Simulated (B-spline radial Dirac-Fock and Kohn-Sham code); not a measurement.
## Compton profile of U⁸⁰⁺

System: the U⁸⁰⁺ ion, configuration 1s2 2s2 2p6 3s2.

Model: the impulse approximation on Dirac-Fock orbitals of the configuration average with a finite nucleus. Program: a radial finite-basis atomic code. pz is in atomic units of momentum; subshell profiles are per electron, for a selection of subshells; open shells are spread over both j values by their weights.

| pz | J total | J 2s1/2 | J 2p1/2 | J 2p3/2 | J 3s1/2 |
| --- | --- | --- | --- | --- | --- |
| 0 | 0.2558 | 0.0261 | 0.0126 | 0.0149 | 0.0520 |
| 0.69 | 0.2551 | 0.0261 | 0.0126 | 0.0149 | 0.0516 |
| 0.95 | 0.2544 | 0.0261 | 0.0126 | 0.0149 | 0.0513 |
| 1.3 | 0.2532 | 0.0260 | 0.0126 | 0.0149 | 0.0508 |
| 1.8 | 0.2508 | 0.0259 | 0.0126 | 0.0149 | 0.0497 |
| 2.5 | 0.2464 | 0.0257 | 0.0126 | 0.0149 | 0.0477 |
| 3.5 | 0.2379 | 0.0252 | 0.0126 | 0.0149 | 0.0440 |
| 4.8 | 0.2244 | 0.0245 | 0.0126 | 0.0149 | 0.0380 |
| 6.6 | 0.2031 | 0.0231 | 0.0126 | 0.0148 | 0.0289 |
| 9.1 | 0.1746 | 0.0207 | 0.0125 | 0.0147 | 0.0175 |
| 13 | 0.1424 | 0.0163 | 0.0122 | 0.0141 | 0.00741 |
| 17 | 0.1226 | 0.0118 | 0.0116 | 0.0131 | 0.00489 |
| 24 | 0.09389 | 0.00572 | 0.00982 | 0.0103 | 0.00444 |
| 33 | 0.05888 | 0.00190 | 0.00700 | 0.00644 | 0.00203 |
| 46 | 0.02926 | 0.000693 | 0.00366 | 0.00273 | 0.000338 |

J(0) = 0.2558. The 3s1/2 subshell gives the largest part, 41 %.

Mean momentum ⟨p⟩ by subshell (a.u.): 1s1/2 111, 2s1/2 40.3, 2p1/2 51.9, 2p3/2 42.0, 3s1/2 22.0.

Values without a named source are computed, but for edge energies of neutral atoms, which are taken from tables.
